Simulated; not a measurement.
All-electron atom: Mc12+ in [Xe] 4f14 5d10 5f14 6s1 6p6 6d4 (not the ground configuration). All-electron calculation, scalar-relativistic Kohn-Sham, r2SCAN, spin-polarised, spherical densities, finite nucleus; open shells are filled with parallel spins first (spin-orbit coupling, left out, can overturn this in heavy ions); meta-GGA in the generalised Kohn-Sham scheme; Fermi nuclear charge, rms radius 6.1 fm (estimated from 0.836 A^(1/3) + 0.57 fm). Program: a radial shooting solver on a logarithmic mesh with Libxc functionals.

Normalised radial functions P(r) = r R(r), r in bohr:

```
   r/bohr * 6s up, o 6s down (the largest magnitude, 1.14, reaches the edge; | marks zero, & curves that meet)
 0.001598                             |    &
 0.002461                             |    &
 0.003791                             |    &
 0.005839                             |  &
 0.008995                             &
  0.01385                         &   |
  0.02134                      &      |
  0.03287                        &    |
  0.05063                             |   &
  0.07799                             |         &
   0.1201                         &   |
   0.1851                &            |
    0.285                             |           &
   0.4391                             |          &
   0.6763  &                          |
    1.042    &                        |
    1.605                        &    |
    2.472                             &
    3.807                             &
```

6s up: eigenvalue -367.09 eV, 5 radial nodes at r = 0.00943, 0.0422, 0.111, 0.240, 0.498 bohr, <r> = 0.849 bohr, 90 % of the charge inside 1.19 bohr. 6s down (empty): eigenvalue -362.86 eV, 5 radial nodes at r = 0.00943, 0.0422, 0.111, 0.240, 0.498 bohr, <r> = 0.843 bohr, 90 % of the charge inside 1.18 bohr.

Time and hardware: the calculation behind this took 0.23 s (wall time) on one thread (processor not recorded).
